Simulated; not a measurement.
Results of a calculation; reference values are marked as such.
Po, 84 electrons, occupied as [Xe] 4f14 5d9.75 6s2 6p4 7p0.25 (fractional occupations, a model configuration). Code: a radial shooting solver on a logarithmic mesh with Libxc functionals. Model: Dirac Kohn-Sham, Wu-Cohen GGA, spin-unpolarised, spherical densities, point nucleus; open shells are shared between the two j in proportion to 2j + 1.

Spin-orbit splittings of the eigenvalues, e(l+1/2) - e(l-1/2), with zeta = 2 splitting/(2l+1) and mean radii in bohr:

shell  occ.  splitting (eV)  zeta (eV)  <r> j=l-1/2  <r> j=l+1/2
2p        6            2457       1638      0.05291      0.06208
3p        6           552.1      368.0       0.1587       0.1754
3d       10           116.5      46.62       0.1521       0.1571
4p        6           137.0      91.34       0.3704       0.4053
4d       10           25.55      10.22       0.4079       0.4190
4f       14           5.979      1.708       0.4261       0.4321
5p        6           27.29      18.19       0.8583       0.9456
5d     9.75           3.481      1.392        1.148        1.188
6p        4           2.631      1.754        2.470        2.833
7p     0.25         0.04729    0.03153        12.50        13.42

Cost: the run behind this took 0.53 s (wall time) on one thread (processor not recorded).
